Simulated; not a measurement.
Numerical settings for the curium ion Cm2+, [Rn] 5f8. All-electron calculation, Dirac Kohn-Sham, PBE, spin-unpolarised, spherical densities, point nucleus; open shells fill j = l - 1/2 first. Program: a radial shooting solver on a logarithmic mesh with Libxc functionals. The defaults (mesh step 0.008 in ln r, mesh end at 40 bohr or more with all orbitals vanishing there, Anderson mixing 0.5 over 9 steps, residual threshold near 1e-9 with the energy settled to 1e-9 hartree or 1e-11 of itself, here a cap of 56 iterations) give E = -31365.940 hartree and 5f7/2 at -15.838 eV in 15 iterations. Run on one thread of a shared host, so times are rough (Arm Neoverse V1): 0.23 s of CPU time, 0.23 s wall, 15 iterations on 2587 mesh points. Changes against that run (0 stands for a change within the tolerance of the run):

| setting | iterations | converged | E (mhartree) | e(5f7/2) (meV) | CPU (s) |
|---|---|---|---|---|---|
| mesh step in ln r 0.05 | 15 | yes | +0.523 | -0.0762 | 0.05 |
| mesh step in ln r 0.02 | 15 | yes | +0.00263 | 0 | 0.11 |
| mesh step in ln r 0.08 | 2 | no | diverged | - | 0.07 |
| mesh end (bohr) 3 | 15 | yes | +991 | +9.36e+03 | 0.21 |
| mesh end (bohr) 400 | 15 | yes | 0 | 0 | 0.24 |
| residual threshold 1e-05 | 12 | yes | 0 | +0.076 | 0.21 |
| residual threshold 0.001 | 9 | yes | +0.0154 | -49.5 | 0.17 |
| mixing 1 | 14 | yes | 0 | 0 | 0.22 |
| linear mixing, mixing 0.2 | 56 | no | 0 | -0.0243 | 0.64 |
| linear mixing, mixing 0.5 | 30 | yes | 0 | 0 | 0.36 |
| mixing history 3 | 20 | yes | 0 | 0 | 0.27 |
| iteration cap 2 | 2 | no | +4.61e+03 | -2.35e+04 | 0.05 |

Settings that end as converged yet miss the energy by more than 1 mhartree: mesh end (bohr) 3 (+0.991 hartree). A mesh that ends early acts as a hard wall.
